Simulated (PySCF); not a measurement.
disiloxane (H6OSi2), singlet, geometry from GFN2-xTB, which makes Si–O–Si nearly linear; the real molecule is clearly bent.

Here is a job for PySCF.
```python
from pyscf import gto, scf, dft

mol = gto.M(
    atom='''
Si    1.58554558   -0.29465325    0.09305373
O    -0.00374610   -0.02898376   -0.03187953
Si   -1.58414102    0.30551525   -0.08108531
H     1.99636140   -0.92391127   -1.16028168
H     2.22242187    1.00620543    0.29041493
H     1.77723671   -1.17669751    1.24269936
H    -2.21375802   -0.47470673    0.98249776
H    -2.04757203   -0.09473461   -1.40797725
H    -1.72438507    1.74364671    0.14012516
''',
    basis='6-31g',
    verbose=3,
)

mf = dft.RKS(mol)
mf.xc = 'b3lyp5'
mf.kernel()
```

**Question.** Predict the HOMO energy from B3LYP5/6-31G (PySCF).

**Answer.** -7.68 eV

**Question.** Estimate the HOMO-LUMO gap that B3LYP5/6-31G returns for this input.

**Answer.** 7.96 eV

**Question.** What is the computed total energy (B3LYP5/6-31G)?

**Answer.** -657.597994 Ha

**Question.** What dipole moment does B3LYP5/6-31G give?

**Answer.** 0.12 D
